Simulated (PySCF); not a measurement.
Species: C3H13PSi3.
InChI=1S/C3H13PSi3/c5-4(6)7-3-1-2-3/h3H,1-2,7H2,5-6H3

All values: CAM-B3LYP/def2-SVPD (PySCF, non-relativistic), on one gas-phase PBE0-D3(BJ)/def2-SVP geometry that isn't relaxed in the solvent. The solvent is an IEF-PCM continuum (Bondi radii, 1.10 Å for H, scaled by 1.2), and excitations are vertical TDDFT with non-equilibrium linear response and a frozen core. The model holds no explicit solvent molecules, cavitation or dispersion.

Gas-phase singlets (H = HOMO, L = LUMO):

```json
{"state": "S1", "E (eV)": "6.125", "λ (nm)": "202", "f": "0.017", "leading configurations": "H→L 79%"}
{"state": "S2", "E (eV)": "6.246", "λ (nm)": "199", "f": "0.044", "leading configurations": "H→L+1 77%"}
{"state": "S3", "E (eV)": "6.343", "λ (nm)": "195", "f": "0.018", "leading configurations": "H→L+2 34%, H→L+3 28%, H→L+4 18%"}
{"state": "S4", "E (eV)": "6.439", "λ (nm)": "193", "f": "0.038", "leading configurations": "H→L+2 49%, H→L+3 24%"}
{"state": "S5", "E (eV)": "6.638", "λ (nm)": "187", "f": "0.032", "leading configurations": "H→L+4 47%, H→L+5 33%"}
```

**Question.** Give the list for benzene (ε = 2.271), n² = 2.25.

**Answer.** 
| state | E (eV) | λ (nm) | f | leading configurations | change by rank (eV) |
| --- | --- | --- | --- | --- | --- |
| S1 | 6.137 | 202 | 0.035 | H→L 80% | +0.012 |
| S2 | 6.239 | 199 | 0.077 | H→L+1 80% | -0.007 |
| S3 | 6.357 | 195 | 0.051 | H→L+2 58%, H→L+3 15%, H→L+4 10% | +0.014 |
| S4 | 6.422 | 193 | 0.044 | H→L+3 40%, H→L+2 27%, H→L+4 12% | -0.017 |
| S5 | 6.633 | 187 | 0.054 | H→L+4 55%, H→L+5 28% | -0.005 |

**Question.** How do the frontier levels move from gas to benzene?

**Answer.** 
```
orbital  gas (eV)  solvent (eV)  change (eV)
 LUMO+2      1.01          1.07        +0.06
 LUMO+1      0.92          0.97        +0.05
   LUMO      0.89          0.95        +0.06
   HOMO     -8.37         -8.35        +0.02
 HOMO-1     -9.28         -9.20        +0.08
 HOMO-2     -9.62         -9.55        +0.07
 HOMO-3    -10.04         -9.94        +0.10
```

The HOMO–LUMO gap goes from 9.26 to 9.30 eV.

The values belong to the conformer `[SiH3:1][P:2]([SiH3:3])[SiH2:4][CH:5]1[CH2:6][CH2:7]1`: Si1–P2–Si4–C5 62°, P2–Si4–C5–C6 -158°.

Cost: of two timed runs behind this (TDDFT CAM-B3LYP/def2-SVPD; inputs of 20 atoms), the shorter needed 64 s of wall time and the longer 3.2 min, on one thread of Intel Xeon 6975P-C. The hosts were shared with other jobs, which can slow a run.
